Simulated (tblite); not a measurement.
Compound: C₂H₁₀O₃Si₂.
Geometry (GFN2-xTB, Å), atoms numbered from 1 in this order:
```xyz
17
C2H10O3Si2 angstrom
C     -2.9686    1.2021    0.7260
O     -1.7995    0.4664    0.8947
Si    -0.9536   -0.2611   -0.2627
O      0.1986   -0.9356    0.6490
C      1.2442   -1.6854    0.1744
O      2.4273   -0.9960    0.1079
Si     2.7609    0.5207   -0.3745
H     -3.2652    1.5959    1.6985
H     -2.8120    2.0315    0.0326
H     -3.7694    0.5720    0.3318
H     -0.4385    0.6892   -1.2533
H     -1.7229   -1.2995   -0.9608
H      1.0059   -2.0904   -0.8234
H      1.3980   -2.5253    0.8680
H      2.3952    0.7169   -1.7834
H      4.2009    0.4732   -0.1698
H      2.0919    1.5375    0.4341
```

Calculated harmonic vibrations of the isolated species, GFN2-xTB (tblite), most abundant isotopes, no scaling. Errors from tens to a few hundred cm⁻¹ against measured bands are possible. Modes of hydrogen on silicon can be 10 to 20 % off. One conformer, not necessarily the lowest.

Harmonic wavenumbers (cm⁻¹): 29.8, 53.0, 71.9, 90.8, 117.1, 126.3, 163.7, 181.5, 258.0, 280.4, 501.3, 585.0, 601.3, 627.1, 655.2, 743.1, 752.3, 787.0, 802.1, 807.8, 824.5, 848.4, 854.1, 1091.0, 1130.2, 1138.7, 1145.9, 1167.6, 1193.0, 1277.0, 1385.2, 1420.8, 1481.3, 1491.5, 1494.9, 2185.1, 2200.0, 2247.2, 2270.5, 2331.0, 2832.2, 2897.9, 2949.2, 2964.0, 2993.5.

A = 3885, B = 819.4, C = 731.5 MHz; mass 138.017 u (most abundant isotopes); point group C1, symmetry number 1.

Question: What is the zero-point energy?

Answer: ½Σν̃ = 26025 cm⁻¹ = 311.33 kJ/mol.

Question: Entropy at 298.15 K, 1 bar (ideal gas, RRHO, classical rotation)?

Answer: Translation 170.31, rotation 122.65, vibration 154.35: S = 447.3 J/(mol K).

Question: And Cp and H(298.15 K) − H(0)?

Answer: Cp = 164.96 J/(mol K), of which vibrations give 131.70 (their classical limit is 45 R = 374.2); H(298.15 K) − H(0) = 31.95 kJ/mol without the zero-point energy, 22.04 from vibrations.

Question: Which modes carry the vibrational entropy at 298.15 K?

Answer: 29.8 cm⁻¹: 24.45; 53.0 cm⁻¹: 19.67; 71.9 cm⁻¹: 17.16; 90.8 cm⁻¹: 15.24; 117.1 cm⁻¹: 13.17; 126.3 cm⁻¹: 12.56 J/(mol K); the other 39 give 52.11 together.

Question: Blend soft modes into free rotors: weight 1/[1 + (100 cm⁻¹/ν̃)⁴] for the oscillator and the rest for a rotor with moment μB/(μ + B), μ = h/(8π²ν), B = 10⁻⁴⁴ kg m². What vibrational entropy results?

Answer: 136.33 J/(mol K) in place of 154.35, which changes −T·S at 298.15 K by +5.37 kJ/mol.

Question: How do the functions run with temperature in this model?

Answer: 
```
 T (K)  S (J/(mol K))  Cp (J/(mol K))  H − H(0) (kJ/mol)  G − H(0) (kJ/mol)  ln q(vib)
    50          258.1            68.6               2.44             -10.47       1.09
   100          314.2            93.6               6.56             -24.86       3.04
373.15          487.3           192.0              45.35            -136.48      11.86
   500          549.1           230.7              72.25            -202.28      15.36
   750          653.7           285.0             137.22            -353.05      21.69
  1000          740.8           320.1             213.17            -527.68      27.39
```

q(vib) and H(0) count from the zero-point level.

Hindered rotation and anharmonicity are outside this model. Other conformers, if any are populated, would add a mixing term that is left out. The structure is chiral; the term R ln 2 for an equal mix with its mirror image is left out.

The GFN2-xTB harmonic vibrations run behind this (17 atoms in its input) took 2.1 s (wall time) on one thread of AMD EPYC, with a peak memory of 0.18 GiB. The host was shared, so the time is rough.
